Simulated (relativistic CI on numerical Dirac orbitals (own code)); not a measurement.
Calculated at this level of theory: Dirac-Coulomb-Breit CI, KLI orbitals optimised for each configuration, a model potential for QED, unscaled Slater integrals (own radial code, finite nucleus).

Configurations in the expansion (outside the closed core [Kr] 4d10 4f14): 5s2.5p6.5d10.5f, 5s2.5p6.5d10.6s, 5s2.5p6.5d10.5g, 5s2.5p6.5d9.5f2, 5s2.5p6.5d10.6p, 5s2.5p6.5d9.5f.6s, 5s2.5p6.5d9.5f.5g, 5s2.5p6.5d10.6d, 5s2.5p5.5d10.5f2, 5s2.5p6.5d9.5f.6p, 5s2.5p6.5d10.6f, 5s2.5p6.5d10.7s, 5s2.5p5.5d10.5f.5g, 5s2.5p6.5d10.7p, 5s.5p6.5d10.5f2, 5s2.5p6.5d10.6g, 5s2.5p6.5d10.7d, 5s2.5p5.5d10.5f.6s, 5s2.5p6.5d10.8s. Double excitations out of closed p, d and f shells are left out; levels of such configurations are missing from the list, as are those of other unlisted configurations, and high levels can miss mixing partners.

At this charge transitions that keep the count of f electrons are usually good to a few per cent. Terms inside the open d or f shell come out 10 to 20 % too wide with unscaled integrals. Levels that differ in their count of f electrons can be misplaced by several ten thousand cm⁻¹, since the correlation energy of f electrons is missing or only estimated; rates across such gaps can be off by orders of magnitude.

Outline of the computed level scheme of Lv XXXVIII. Lowest level of each configuration: 5s2.5p6.5d10.5f 2F°_5/2 at 0.000 eV; 5s2.5p6.5d10.6s 2S_1/2 at 38.288 eV; 5s2.5p6.5d10.6p 2P°_1/2 at 97.043 eV; 5s2.5p6.5d9.5f2 4F_5/2 at 215.922 eV; 5s2.5p6.5d10.5g 2G_7/2 at 235.813 eV.

Some strong electric-dipole decays among the lowest 45 levels: 5s2.5p6.5d10.6p 2P°_3/2 → 5s2.5p6.5d10.6s 2S_1/2 (5.2e+11 s⁻¹); 5s2.5p6.5d9.5f2 2G_7/2 → 5s2.5p6.5d10.5f 2F°_5/2 (2.4e+10 s⁻¹); 5s2.5p6.5d10.6p 2P°_1/2 → 5s2.5p6.5d10.6s 2S_1/2 (2.3e+10 s⁻¹); 5s2.5p6.5d10.5g 2G_7/2 → 5s2.5p6.5d10.5f 2F°_5/2 (2.2e+10 s⁻¹); 5s2.5p6.5d9.5f2 2D_5/2 → 5s2.5p6.5d10.5f 2F°_5/2 (1.5e+10 s⁻¹); 5s2.5p6.5d9.5f2 2G_7/2 → 5s2.5p6.5d10.5f 2F°_5/2 (1.0e+10 s⁻¹); 5s2.5p6.5d9.5f2 4F_5/2 → 5s2.5p6.5d10.5f 2F°_5/2 (7.6e+09 s⁻¹); 5s2.5p6.5d9.5f2 4P_3/2 → 5s2.5p6.5d10.5f 2F°_5/2 (6.9e+09 s⁻¹).

LS names give the leading component of a level, which can be under half, so a name can repeat, a term be missing and a line seem to break the LS rules.

The calculation behind this needed 1.4 s (wall time) on one thread of AMD EPYC 9B45 (Zen 5). The host was shared with other jobs.
